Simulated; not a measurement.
Initial-state core-level shifts of neutral livermorium when its valence configuration changes from [Rn] 5f14 6d10 7s2 7p4. Calculated with a radial shooting solver on a logarithmic mesh with Libxc functionals: Dirac Kohn-Sham, PBE, spin-unpolarised, spherical densities, finite nucleus; open shells fill j = l - 1/2 first; Fermi nuclear charge, rms radius 6.12 fm (estimated from 0.836 A^(1/3) + 0.57 fm). Shifts are changes of the shell-averaged eigenvalues in eV (positive: less bound); the change of the density at the nucleus, which sets a Mossbauer isomer shift, is in e/bohr^3, on a base of 5.052e+07.

valence,2s,3p,4f,6s,density at nucleus
5f14 6d10 7p6,-5.358,-5.346,-5.353,-5.263,-7476
5f14 6d10 7s1 7p5,-2.748,-2.742,-2.745,-2.703,-3596
5f13 6d10 7s2 7p5,-15.455,-16.525,-16.098,-9.815,+2546
5f13.5 6d10 7s2 7p4.5,-7.688,-8.219,-8.013,-4.909,+1266
5f14 6d10 7s1.5 7p4.5,-1.394,-1.392,-1.393,-1.373,-1761
5f13 6d10 7s1.5 7p5.5,-16.798,-17.865,-17.439,-11.129,+593
5f14 6d9 7s2 7p5,-5.128,-5.106,-5.060,-4.824,+795
5f14 6d8 7s2 7p6,-10.245,-10.195,-10.093,-9.572,+1587
5f14 6d9 7s1 7p6,-7.768,-7.738,-7.693,-7.400,-3063

Timing: 10 timed runs behind this took 0.19 to 0.2 s of wall time each (median 0.19 s), on one thread (processor not recorded).
